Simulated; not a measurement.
La, configuration [Xe] 5d1 6s2. All-electron calculation, Dirac Kohn-Sham, PBE, spin-unpolarised, spherical densities, point nucleus; open shells are shared between the two j in proportion to 2j + 1; speed of light set to 205.554 atomic units (1.5 times the physical value, a model run). Program: a radial shooting solver on a logarithmic mesh with Libxc functionals.

Spin-orbit splittings of the eigenvalues, e(l+1/2) - e(l-1/2), with zeta = 2 splitting/(2l+1) and mean radii in bohr:

| shell | occ. | splitting (eV) | zeta (eV) | <r> j=l-1/2 | <r> j=l+1/2 |
|---|---|---|---|---|---|
| 2p | 6 | 172.5 | 115.0 | 0.09397 | 0.09662 |
| 3p | 6 | 33.46 | 22.30 | 0.2832 | 0.2884 |
| 3d | 10 | 7.651 | 3.060 | 0.2593 | 0.2609 |
| 4p | 6 | 7.113 | 4.742 | 0.6922 | 0.7038 |
| 4d | 10 | 1.326 | 0.5302 | 0.7628 | 0.7670 |
| 5p | 6 | 1.045 | 0.6964 | 1.792 | 1.826 |
| 5d | 1 | 0.08845 | 0.03538 | 2.899 | 2.928 |

Timing: the calculation behind this took 0.15 s (wall time) on one thread of Arm Neoverse V2. The host was shared with other jobs.
